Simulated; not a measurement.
Species: C6H11 (charge 0, doublet). It need not be the lowest isomer of its formula. SMILES: [CH2]/C(=C\C)CC
Geometry from a B3LYP-D3(BJ)/def2-TZVP optimisation:
```
C
C 1 1.3808
H 2 1.0801 1 122.51
H 2 1.0816 3 116.85 1 179.96
C 1 1.3912 2 123.91 3 -0.62
H 5 1.0854 1 117.19 2 179.43
C 5 1.4895 6 116.10 1 178.88
H 7 1.0888 5 112.82 6 169.00
H 7 1.0938 8 107.91 3 140.21
H 7 1.0967 8 107.53 9 114.35
C 1 1.5173 2 118.36 3 177.33
H 11 1.0923 1 109.36 2 32.68
H 11 1.0926 12 106.66 1 -118.23
C 11 1.5313 12 109.44 13 -118.27
H 14 1.0916 11 110.77 12 -62.01
H 14 1.0918 15 107.66 11 121.33
H 14 1.0919 15 108.18 16 116.61
```
Charge 0, spin multiplicity 2.

Quantity: atomisation energy (electronic, to ground-state atoms), in eV. Correlated levels leave the core frozen unless marked. Open shells are spin-unrestricted. Spin-orbit coupling is left out. Non-relativistic. The coupled-cluster limit lacks core correlation, which all-electron functionals hold. CBS marks a two-point X^-3 extrapolation of the correlation energy; Hartree-Fock from the larger set. [CCSD(T)-MP2]/basis is that difference in the basis named.

```tsv
level	program	atomisation energy (eV)
HF/cc-pVTZ	unnamed code	54.66
PBE-D4/def2-TZVPD	unnamed code + dftd4	73.28
BLYP-D3(BJ)/def2-TZVPD	unnamed code + dftd3	71.51
BLYP-D4/def2-TZVPD	unnamed code + dftd4	71.52
r2SCAN-D3(BJ)/def2-TZVPD	unnamed code + dftd3	72.06
B3LYP/def2-TZVPD	unnamed code	71.31
PBE0/def2-SVP	unnamed code	72.84
PBE0/def2-TZVP	unnamed code	72.09
PBE0/def2-QZVPP	unnamed code	72.18
r2SCANh-D4/def2-TZVPD	unnamed code + dftd4	71.77
r2SCAN0-D4/def2-TZVPD	unnamed code + dftd4	71.39
MP2/6-31G	unnamed code	62.70
CCSD(T)/6-31G	unnamed code	63.02
CCSD(T)/6-31G*	unnamed code	65.93
RI-MP2/CBS(cc-pVTZ,cc-pVQZ)+[CCSD(T)-MP2]/cc-pVTZ	unnamed code	71.57
```

The UHF reference is spin-contaminated (<S^2> 0.20 over the pure value in the largest basis).
